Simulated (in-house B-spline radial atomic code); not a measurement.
Whole-atom quantities along the 11-electron series, configuration [Ne] 3s1. Computed with a B-spline radial code for spherical atoms: non-relativistic Hartree-Fock, average of the configuration, point nuclei.

This level leaves out relativity, spin-orbit splitting included, which matters for heavy ions.

```tsv
ion	Z	E/Z² (Eh)	Σ<r²> (bohr²)	n(0)/Z³ (bohr⁻³)	Lamb diamagnetic shielding (ppm)	repulsion over attraction
Yb59+	70	-1.9216	0.11258	0.7079	4937.12	0.032761
Lu60+	71	-1.9235	0.10919	0.70817	5010.09	0.03231
Hf61+	72	-1.9252	0.10596	0.70843	5083.07	0.031872
Ta62+	73	-1.927	0.10286	0.70869	5156.04	0.031445
W63+	74	-1.9287	0.099903	0.70894	5229.02	0.031029
Re64+	75	-1.9303	0.09707	0.70919	5301.99	0.030624
Os65+	76	-1.9319	0.094355	0.70943	5374.96	0.03023
Ir66+	77	-1.9335	0.091753	0.70966	5447.94	0.029846
Pt67+	78	-1.935	0.089257	0.70988	5520.91	0.029471
Au68+	79	-1.9365	0.086862	0.71011	5593.89	0.029106
Hg69+	80	-1.938	0.084562	0.71032	5666.86	0.028749
Tl70+	81	-1.9394	0.082352	0.71053	5739.84	0.028401
Pb71+	82	-1.9408	0.080228	0.71074	5812.81	0.028062
Bi72+	83	-1.9421	0.078184	0.71094	5885.79	0.02773
Po73+	84	-1.9434	0.076218	0.71114	5958.76	0.027406
At74+	85	-1.9447	0.074326	0.71133	6031.74	0.02709
Rn75+	86	-1.946	0.072503	0.71152	6104.71	0.026781
Fr76+	87	-1.9472	0.070746	0.7117	6177.69	0.026478
Ra77+	88	-1.9484	0.069052	0.71188	6250.66	0.026183
Ac78+	89	-1.9496	0.067419	0.71205	6323.63	0.025894
Th79+	90	-1.9507	0.065843	0.71223	6396.61	0.025611
Pa80+	91	-1.9519	0.064321	0.71239	6469.58	0.025335
```

With what power of Z does the column «Σ<r²> (bohr²)» change over this range?

A fit of the logarithm of its size against log Z from Z = 70 to 91 has slope -2.13. Unscreened non-relativistic hydrogenic orbitals would give -2.

Timing: 22 timed runs behind this needed 0.02 to 0.04 s of wall time each (median 0.04 s), on one thread (processor not recorded).
